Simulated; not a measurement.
Values are calculated unless marked as measured or tabulated.
The californium ion Cf+, configuration [Rn] 5f10 7s1.

Level of theory: non-relativistic Kohn-Sham, PBE, spin-unpolarised, spherical densities, point nucleus; relativity is left out, which matters for an element this heavy (a radial shooting solver on a logarithmic mesh with Libxc functionals).

Energy parts (hartree):
part                       energy
total                 -29821.8421
kinetic                29816.1988
electron-nucleus      -70746.8049
Hartree                11591.8972
exchange-correlation    -483.1332

Orbitals (lengths in bohr, moments of r in powers of bohr; r(max) is where P^2 peaks):
[
 {"orbital": "1s", "occ.": "2", "eigenvalue (hartree)": "-4209.666", "<1/r>": "97.44", "r(max)": "0.01024", "<r^2>": "0.0003177"},
 {"orbital": "2s", "occ.": "2", "eigenvalue (hartree)": "-739.6081", "<1/r>": "23.17", "r(max)": "0.05532", "<r^2>": "0.004855"},
 {"orbital": "2p", "occ.": "6", "eigenvalue (hartree)": "-717.1458", "<1/r>": "23.22", "r(max)": "0.04278", "<r^2>": "0.003559"},
 {"orbital": "3s", "occ.": "2", "eigenvalue (hartree)": "-190.2722", "<1/r>": "9.176", "r(max)": "0.1489", "<r^2>": "0.02897"},
 {"orbital": "3p", "occ.": "6", "eigenvalue (hartree)": "-179.1283", "<1/r>": "9.145", "r(max)": "0.1393", "<r^2>": "0.02634"},
 {"orbital": "3d", "occ.": "10", "eigenvalue (hartree)": "-158.3065", "<1/r>": "9.104", "r(max)": "0.1083", "<r^2>": "0.01980"},
 {"orbital": "4s", "occ.": "2", "eigenvalue (hartree)": "-49.58691", "<1/r>": "4.209", "r(max)": "0.3221", "<r^2>": "0.1273"},
 {"orbital": "4p", "occ.": "6", "eigenvalue (hartree)": "-44.32353", "<1/r>": "4.137", "r(max)": "0.3182", "<r^2>": "0.1269"},
 {"orbital": "4d", "occ.": "10", "eigenvalue (hartree)": "-34.47765", "<1/r>": "3.996", "r(max)": "0.3048", "<r^2>": "0.1239"},
 {"orbital": "4f", "occ.": "14", "eigenvalue (hartree)": "-20.73879", "<1/r>": "3.783", "r(max)": "0.2553", "<r^2>": "0.1121"},
 {"orbital": "5s", "occ.": "2", "eigenvalue (hartree)": "-10.89754", "<1/r>": "1.993", "r(max)": "0.6512", "<r^2>": "0.5207"},
 {"orbital": "5p", "occ.": "6", "eigenvalue (hartree)": "-8.77646", "<1/r>": "1.904", "r(max)": "0.6677", "<r^2>": "0.5623"},
 {"orbital": "5d", "occ.": "10", "eigenvalue (hartree)": "-5.02376", "<1/r>": "1.705", "r(max)": "0.7076", "<r^2>": "0.6830"},
 {"orbital": "5f", "occ.": "10", "eigenvalue (hartree)": "-0.66128", "<1/r>": "1.223", "r(max)": "0.8343", "<r^2>": "1.430"},
 {"orbital": "6s", "occ.": "2", "eigenvalue (hartree)": "-1.60702", "<1/r>": "0.8236", "r(max)": "1.407", "<r^2>": "2.726"},
 {"orbital": "6p", "occ.": "6", "eigenvalue (hartree)": "-1.03660", "<1/r>": "0.7218", "r(max)": "1.546", "<r^2>": "3.527"},
 {"orbital": "7s", "occ.": "1", "eigenvalue (hartree)": "-0.28544", "<1/r>": "0.2912", "r(max)": "3.741", "<r^2>": "20.05"}
]

The highest occupied level is 7s at -7.767 eV. Summed over all electrons, <r^2> = 76.48 bohr^2, which gives a Langevin (diamagnetic) susceptibility term of -60.6 x 10^-6 cm^3/mol. The electron density at the nucleus is 6.808e+05 e/bohr^3.

Time and hardware: the run behind this took 0.14 s of wall time on one thread (processor not recorded).
